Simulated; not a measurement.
Results of a calculation; reference values are marked as such.
Neutral radon inside a hard spherical wall (all orbitals vanish at R), configuration held at [Rn] and not refilled when levels cross. Code: a radial shooting solver on a logarithmic mesh with Libxc functionals. Model: scalar-relativistic Kohn-Sham, PBE, spin-polarised, spherical densities, point nucleus. Eigenvalues in eV for spin up, with the zero of energy where the potential of the charges vanishes at infinity; a dash marks a level that is unbound or too diffuse for the functional's potential to be trusted. A positive occupied level is held by the wall or, in an anion where self-interaction has pushed it up, behind a barrier. The pressure on the wall is -dE/dV.

R (bohr)  E (hartree)  kinetic (hartree)    e(5p)    e(5d)    e(6s)   e(6p)  e(7s, empty)  e(6d, empty)  pressure (GPa)
free      -23556.5974          27036.533  -127.78  -46.266  -21.879  -7.715             -             -               0
10        -23556.5974          27036.534  -127.77  -46.260  -21.873  -7.710        -0.338         1.849         0.00239
6         -23556.5709          27036.740  -126.95  -45.446  -21.186  -7.037         4.023         5.100            2.55
5         -23556.4788          27037.315  -125.29  -43.832  -19.875  -5.618         9.685         8.446            16.8
4         -23556.0339          27039.646  -120.61  -39.347  -16.178  -1.120        25.040        16.956             132
3.5       -23555.3128          27043.007  -115.70  -34.727  -11.995   4.359        42.220        26.312             415
2.5       -23548.5035          27070.952  -91.693  -12.367   15.216  40.676        140.63        80.941            6200
2         -23532.1591          27131.960  -59.636   19.786   68.179  108.26        294.17        169.00           34200
1.5       -23465.8241          27348.646   19.874   110.87   253.00  325.55        721.10        418.83          273000

Cost: 9 timed runs behind this took 0.27 to 0.3 s of wall time each (median 0.28 s), on one thread (processor not recorded).
